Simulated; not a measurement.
Np39+, 54 electrons, occupied as [Kr] 4d10 4f8. Calculated with a radial shooting solver on a logarithmic mesh with Libxc functionals: Dirac Kohn-Sham, relativistic LDA (MacDonald-Vosko exchange, VWN5 correlation), spin-unpolarised, spherical densities, finite nucleus; open shells fill j = l - 1/2 first; Fermi nuclear charge, rms radius 5.7436 fm.

Normalised radial functions P(r) = r R(r) (large component), r in bohr:

```
   r/bohr * 4s1/2 (the largest magnitude, 2.15, reaches the edge; | marks zero)
 0.001802                             |    *
 0.002031                             |     *
  0.00229                             |     *
 0.002582                             |     *
 0.002911                             |      *
 0.003283                             |      *
 0.003731                             |      *
 0.004207                             |      *
 0.004743                             |       *
 0.005348                             |       *
 0.006029                             |      *
 0.006798                             |      *
 0.007665                             |      *
 0.008642                             |     *
 0.009744                             |    *
  0.01099                             |   *
  0.01239                             |  *
  0.01408                             |*
  0.01587                            *|
   0.0179                          *  |
  0.02018                        *    |
  0.02275                      *      |
  0.02565                    *        |
  0.02892                   *         |
  0.03261                  *          |
  0.03677                  *          |
  0.04146                  *          |
  0.04712                    *        |
  0.05312                       *     |
   0.0599                           * |
  0.06753                             | *
  0.07614                             |      *
  0.08585                             |           *
   0.0968                             |              *
   0.1091                             |               *
   0.1231                             |              *
   0.1387                             |           *
   0.1564                             |    *
   0.1778                          *  |
   0.2005                 *           |
    0.226          *                  |
   0.2548    *                        |
   0.2873  *                          |
    0.324   *                         |
   0.3653      *                      |
   0.4118           *                 |
   0.4643                *            |
   0.5236                     *       |
    0.595                         *   |
   0.6709                           * |
   0.7564                            *|
   0.8529                             *
   0.9616                             *
    1.084                             *
```

4s1/2: eigenvalue -2792.2 eV, 3 radial nodes at r = 0.0153, 0.0636, 0.170 bohr, <r> = 0.306 bohr, 90 % of the charge inside 0.437 bohr.

The calculation behind this took 0.1 s on one thread (processor not recorded).
